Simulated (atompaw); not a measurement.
**LDA (PW92) PAW (atompaw) dataset for gallium (Ga), scalar-relativistic all-electron reference.**

```
Element                 : gallium
Generator               : atompaw 4.2.0.5
Type                    : PAW
Functional              : LDA (PW92)
Relativity              : scalar-relativistic
Frozen core             : [Ne] 3s2
Valence charge          : 19
Reference configuration : 3p6 3d10 4s2 4p1
Partial waves           : 4s (bound): rc 1.65 bohr; 4s channel at 0.55 Ry: rc 1.65 bohr; 3p (bound): rc 0.95 bohr; 4p (bound): rc 1.05 bohr; 3d (bound): rc 0.70 bohr; 3d channel at -0.35 Ry: rc 1.65 bohr
Local potential         : troulliermartins scheme with l = 3 at 1 Ry, radius 1.60 bohr
Core correction         : smooth core density matched at 1.55 bohr
Augmentation charge     : besselshape compensation charge, radius 1.50 bohr; PAW radius 1.65 bohr; waves and projectors: custom polynom2 7 10 vanderbiltortho
```

All-electron outer shells of the reference configuration (LDA (PW92), scalar-relativistic, ld1.x):

```tsv
shell	level (eV)	outermost node (bohr)	outermost maximum (bohr)
2p	-1098.21	–	0.15
3s	-147.44	0.27	0.56
3p	-98.66	0.24	0.56
3d	-19.41	–	0.53
4s	-9.17	0.81	1.87
4p	-2.73	0.87	2.53
```

(1) Does the generator finish with these settings?

## Answers

(1) No. atompaw 4.2.0.5 stopped with "atompaw: The overlap operator has at least one negative eigenvalue!": the overlap operator built from these waves and projectors is not positive definite.

Time and hardware: the atompaw run behind this lasted 8.7 s of wall time on one thread (processor not recorded).
